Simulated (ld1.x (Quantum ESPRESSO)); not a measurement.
Ta (Z = 73) TM: all-electron and pseudo phase curves

- Element: Ta
- Generator: ld1.x (Quantum ESPRESSO) 7.5
- Type: norm-conserving Troullier–Martins (Kleinman–Bylander form)
- Functional: Wu–Cohen
- Relativity: scalar-relativistic
- Frozen core: [Kr] 4d10 4f14
- Valence charge: 13
- Reference configuration: 5s2 5p6 5d3 6s1 6p0 (charge +1)
- Partial waves: 5p (bound): rc 1.95 bohr; 5d (bound): rc 2.20 bohr; 5s (bound): rc 1.90 bohr
- Local potential: the s channel
- Core correction: a·sin(br)/r model core inside 1.30 bohr

Occupied shells without a wave of their own: 6s. They enter only through the test configuration that unscreens the potential, and ld1.x also counts them in the model core charge.

The phase is arctan(r·u′/u) with u = r·R(r), unwrapped; energies in Ry, scanned from -8 to 5 Ry. A pole is an energy at which the radial function vanishes at the test radius. The pseudo phase is shifted by a multiple of π to meet the all-electron one at the reference energy, and phase errors are pseudo minus all-electron; the curves can meet again beyond the range given. Levels narrower than the energy grid can be missing from the lists of poles.

For each channel, where are the poles, and over which energies does the pseudopotential scatter like the atom?

| channel | radius (bohr) | reference energy (Ry) | poles, all-electron | poles, pseudo | unbroken range about the reference energy with phases within 0.05 rad | phase error 1 Ry above the reference energy (rad) |
| --- | --- | --- | --- | --- | --- | --- |
| s | 2.41 | -5.90 | -5.83, 3.15 | -5.83, 1.02 | below -2.5 | -0.004 |
| p | 2.41 | -3.43 | -3.20 | -3.20 | below 0.3 | +0.001 |
| d | 2.41 | -0.77 | 0.26 | 0.26 | the whole range | -0.000 |

The potential misses its own reference levels by up to 2.9 eV, so it is not fit for use. ld1.x takes every shell without a wave as core, so the model core holds the 6s electrons as well and exchange and correlation see them twice. This cancels in the reference configuration, but the file is broken for other ones, and its errors say nothing about a proper core correction.

Phases in the s channel:

| E (Ry) | all-electron | pseudo |
| --- | --- | --- |
| -8.00 | 1.395 | 1.395 |
| -7.52 | 1.385 | 1.384 |
| -7.04 | 1.370 | 1.369 |
| -6.56 | 1.342 | 1.340 |
| -6.08 | 1.153 | 1.149 |
| -5.60 | -1.701 | -1.702 |
| -5.12 | -1.756 | -1.759 |
| -4.64 | -1.783 | -1.788 |
| -4.16 | -1.808 | -1.815 |
| -3.68 | -1.835 | -1.846 |
| -3.20 | -1.869 | -1.888 |
| -2.72 | -1.914 | -1.950 |
| -2.24 | -1.980 | -2.054 |
| -1.76 | -2.086 | -2.269 |
| -1.28 | -2.282 | -2.854 |
| -0.80 | -2.707 | -3.887 |
| -0.32 | -3.489 | -4.370 |
| 0.16 | -4.085 | -4.558 |
| 0.64 | -4.357 | -4.658 |
| 1.12 | -4.494 | -4.725 |
| 1.60 | -4.576 | -4.778 |
| 2.08 | -4.632 | -4.828 |
| 2.56 | -4.673 | -4.882 |
| 3.04 | -4.706 | -4.952 |
| 3.52 | -4.734 | -5.059 |
| 4.00 | -4.760 | -5.262 |
| 4.48 | -4.785 | -5.781 |
| 4.96 | -4.812 | -6.788 |

The calculation behind this took 2.8 s on one thread (processor not recorded).
